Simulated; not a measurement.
Task: Coulomb parameter of the 4d shell of the palladium ion Pd+ in the model configuration [Kr] 4d7.5 5p1.5, as a second difference U = [E(n + 0.5) + E(n - 0.5) - 2 E(n)] / (0.5)^2 with all orbitals relaxed. "Bare": the charge of the atom changes with n. "Screened": the 5p shell takes up the change at fixed total charge, which measures U(4d,4d) + U(5p,5p) - 2 U(4d,5p). All-electron calculation, scalar-relativistic Kohn-Sham, PBE, spin-unpolarised, spherical densities, finite nucleus; Fermi nuclear charge, rms radius 4.5318 fm. Program: a radial shooting solver on a logarithmic mesh with Libxc functionals. Estimate both.

Result: U(bare) = 12.277 eV, U(screened by 5p) = 3.290 eV, against the Slater integral F0(4d,4d) = 18.180 eV with frozen orbitals.

Timing: 5 timed runs behind this took 0.1 s of wall time each, on one thread (processor not recorded).
